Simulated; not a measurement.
The same ligand exchange along the group F, Cl, Br.

Gas-phase electronic energies from the program, PBE0-D4/def2-TZVP geometries. CBS: MP2 limit from def2 TZ/QZ plus the TZ coupled-cluster correction, frozen cores. Small cases extrapolate CCSD(T) itself. For Br outer-core shells are correlated without core-valence functions, which leaves a few kJ/mol of doubt a bond. Scalar relativity is left out up to krypton. Each species was taken in one conformer, which may not be the lowest.

Task: Order these by ΔE at CCSD(T)/CBS, lowest first. (An estimate is asked.)
A. `OCBBr` + HBr → `BrBBr` + CH₃OH
B. `OCBCl` + HCl → `ClBCl` + CH₃OH
C. `OCBF` + H–F → `FBF` + CH₃OH

Result: C (-1.60 eV), B (-0.83 eV), A (-0.73 eV).

Largest T1 diagnostic: 0.013, for `FBF`.

Extrapolated directly: `OCBF` + H–F → `FBF` + CH₃OH.

Wall-clock times of runs on species here: PBE0-D4/def2-TZVP vibrational analysis (9 runs), 1.2 s to 2.4 min each. They ran on 2 to 4 threads of AMD EPYC 7R13 or Arm Neoverse V1 (where recorded). Some shared hosts; development build.
